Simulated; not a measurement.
Program: an electronic-structure code. Geometries: PBE0-D4/def2-TZVP. ΔE: electronic, gas phase. CCSD(T)/CBS adds triple-zeta CCSD(T) − MP2 to the extrapolated MP2 energy (def2 sets, frozen cores). DFT in def2-TZVPP. B3LYP here is the variant with VWN-RPA as its local correlation; programs differ in this. Elements past krypton have def2 core potentials. For Ge, Sn outer-core shells are correlated without core-valence functions, which leaves a few kJ/mol of doubt a bond. Scalar relativity is left out up to krypton. Each species was taken in one conformer, which may not be the lowest.

Reaction (formal exchange of groups at a Ge–C bond): `N/C(Cl)=[CH]/[GeH3]` + `[Cl][SnH3]` → `[Cl][SnH2][GeH3]` + `C=C(N)Cl`

Question: Is it downhill or uphill in electronic energy at CCSD(T)/CBS, and by how much? (An estimate is asked.)

Answer: Computed: Downhill: ΔE = -13.5 kcal/mol.

Question: What do these levels give: PBE-D4, r2SCAN-D4, B3LYP-D4, ωB97M-V, B2PLYP, B3LYP? (Best estimate.)

Answer: The calculation gave: PBE-D4 -14.3, r2SCAN-D4 -13.5, B3LYP-D4 -14.2, ωB97M-V -12.8, B2PLYP -13.4, B3LYP -15.1 kcal/mol.

Largest T1 diagnostic among the species: 0.012.

In def2-TZVPP, CCSD(T) changes the Hartree–Fock value by +1.8 kcal/mol (the triples alone add +0.5 kcal/mol) and MP2 changes it by +2.0 kcal/mol. The D4 term adds +0.8 kcal/mol with B3LYP and +0.4 kcal/mol with PBE0; it sums over pairs of atoms, weighted by their polarisabilities, and B3LYP, whose exchange is more repulsive, gets the larger term.

Wall times of runs on species here (5 to 11 atoms): PBE-D4/def2-TZVPP single point (4 runs), 1.1 to 3.3 s each; r2SCAN-D4/def2-TZVPP single point (4 runs), 1.9 to 8 s each; wB97M-V/def2-TZVPP single point (4 runs), 3.6 to 17 s each; PBE0-D4/def2-TZVP vibrational analysis (3 runs), 15 s to 1.7 min each. They ran on 2 to 4 threads of Arm Neoverse V1 (where recorded). Some hosts were shared with other jobs. The program was a development build.
